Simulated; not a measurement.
Reactions of CH3BBrF (`BC(F)Br`).

Computed with an electronic-structure code on PBE0-D4/def2-TZVP structures; ΔE is electronic, products minus reactants. CBS: MP2 limit from def2 TZ/QZ plus the TZ coupled-cluster correction, frozen cores. This one scheme is used for every species. For As, Br outer-core shells are correlated without core-valence functions, which leaves a few kJ/mol of doubt a bond. Scalar relativity is left out up to krypton. One conformer a species, not always the lowest. Close contacts that the SMILES don't draw, and that count in the energies: Br···B 2.28 Å in `BC(F)Br`.

Order these by ΔE at CCSD(T)/CBS, lowest first. (An estimate is asked.)
A. `BC(F)Br` + H–F → `FC(F)Br` + BH₃
B. `BC(F)Br` + SiH₄ → `BC([SiH3])Br` + H–F
C. `BC(F)Br` + `N[AsH2]` → `B[AsH]N` + `FCBr`
D. `BC(F)Br` + H–F → `BC(F)F` + HBr
E. `BC(F)Br` + `C[SiH](O)Br` → `BO[SiH](C)Br` + `FCBr`
F. `BC(F)Br` + `[AlH2][SH]` → `B[S][AlH2]` + `FCBr`
G. `BC(F)Br` + `CC(C)=O` → `BCC(C)=O` + `FCBr`

E (-111.8 kJ/mol), B (-84.6 kJ/mol), F (-57.5 kJ/mol), C (+4.1 kJ/mol), G (+19.1 kJ/mol), D (+49.2 kJ/mol), A (+90.1 kJ/mol).

Largest T1 diagnostic: 0.014, for `B[AsH]N`.

Wall times of runs on species here (2 to 12 atoms): PBE0-D4/def2-TZVP relaxation (17 runs), 0.76 to 79 s each; PBE0-D4/def2-TZVP vibrational analysis (15 runs), 1.2 s to 2.3 min each. They ran on 2 to 4 threads of various AMD EPYC, Arm Neoverse and Intel Xeon processors (where recorded). Some hosts were shared, and the program was a development build.
